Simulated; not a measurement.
Input:

Input:
```yaml
crystal:
  periodic: [false, false, false]
  atoms:
    - {symbol: Si, position_ang: [-0.22519578, -0.19792757, -0.01953495]}
    - {symbol: O, position_ang: [-1.43374685, -1.26013922, -0.12437258]}
    - {symbol: Cl, position_ang: [-0.52610980, 1.55083193, -0.82296122]}
    - {symbol: Cl, position_ang: [1.38626954, -0.79482606, 0.89757710]}
basis:
  gaussian:
    orbitals: def2-TZVPD
hamiltonian:
  xc: {name: wB97M-V}
total_charge: 1
magnetization: {spin_polarized: true, initial_magnetization: 1}
output: {forces: true}
```

Task: Predict the final energy.

Result: -1284.83280 Eh (wB97M-V/def2-TZVPD). The basis has 175 functions.
